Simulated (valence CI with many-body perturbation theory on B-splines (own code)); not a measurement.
## Db64+: magnetic and hyperfine properties of the levels

Calculated by relativistic CI+MBPT: five valence electrons over a frozen Dirac-Fock core [Kr], radial functions for each j: 7 s, 7 p, 8 d, 6 f, 4 g, 1 h, with the one-electron correlation potential Σ1, the two-electron term Σ2, the three-electron term Σ3, Breit, model QED; selected CI, second order for the rest (own B-spline code, finite nucleus).

No measured spectrum was set against this ion. As an estimate, large intervals hold to a few tenths of a per cent, small ones and those within an open d or f shell to about a per cent. The list stops below the first excitations out of the core. Only levels of the ground parity were solved; by the run's estimate the other parity begins above the list, which can be wrong where configurations are misplaced.

A/g_I is the dipole constant over the nuclear g factor μ/I (μ in nuclear magnetons, uniformly magnetised nucleus), B/Q the quadrupole constant per barn. Both hold the static response of the core; the bare values leave it out. Large factors of s and p1/2 electrons are usually good to 5 to 10 %; those of open d and f shells near neutrality can be off by tens of per cent, and small factors of p3/2, d and f electrons come from cancelling terms and can be off by a factor of two or in sign, in half-filled shells by more. B is blank for J = 1/2, where it vanishes, and for nearly pure S terms. Energies count from the lowest level.

Levels are named by their leading jj configuration (3d3/2^4 stands for four electrons in 3d with j = 3/2), which in mixed levels can hold well under half, so a name can repeat and another be missing. Letters in brackets count levels of one name in rising energy.

```
                      Level  E (cm⁻¹)      g  A/g_I (MHz)  A/g_I bare  B/Q (MHz/b)  B/Q bare
      (4d3/2^4 4d5/2) J=5/2         0  1.218        38300       40600        87600     83800
(4d3/2^3 4d5/2^2) J=5/2 [a]    842910  1.312        19100       22200        25600     24200
(4d3/2^3 4d5/2^2) J=7/2 [a]    900000  1.169        43100       44800       103000     99000
(4d3/2^3 4d5/2^2) J=3/2 [a]    910090  1.104        60400       61800        77900     75200
   (4d3/2^3 4d5/2^2) J=11/2    911100  1.087        60000       61000       -18500    -19000
    (4d3/2^3 4d5/2^2) J=9/2    938520  1.125        52400       53800        98100     94500
(4d3/2^3 4d5/2^2) J=5/2 [b]    959410  1.117        54400       55800       -10600    -10000
(4d3/2^3 4d5/2^2) J=7/2 [b]    978930  1.052        67000       67800      -116000   -112000
    (4d3/2^3 4d5/2^2) J=1/2    985760  1.684       -40500      -33900                       
(4d3/2^3 4d5/2^2) J=3/2 [b]   1079000  0.812       109000      108000      -112000   -108000
(4d3/2^2 4d5/2^3) J=5/2 [a]   1735300  1.346         9050       12200         2580      2520
    (4d3/2^2 4d5/2^3) J=7/2   1783800  1.207        36300       38400        -1450     -1410
   (4d3/2^2 4d5/2^3) J=11/2   1789500  1.093        57700       58800          630       646
    (4d3/2^2 4d5/2^3) J=9/2   1797700  1.141        48800       50300        -4100     -3980
   (4d3/2^2 4d5/2^3) J=13/2   1819300  1.066        63000       63800        -7.48      27.7
    (4d3/2^2 4d5/2^3) J=1/2   1820800  0.399       189000      185000                       
    (4d3/2^2 4d5/2^3) J=3/2   1830500  1.154        47000       48600        -19.6     -82.6
(4d3/2^2 4d5/2^3) J=5/2 [b]   1834100  1.018        71900       72300        -4140     -3940
```

Run time: the calculation behind this took 2.9 min on one thread of Arm Neoverse V1. The host was shared, so the time is rough.
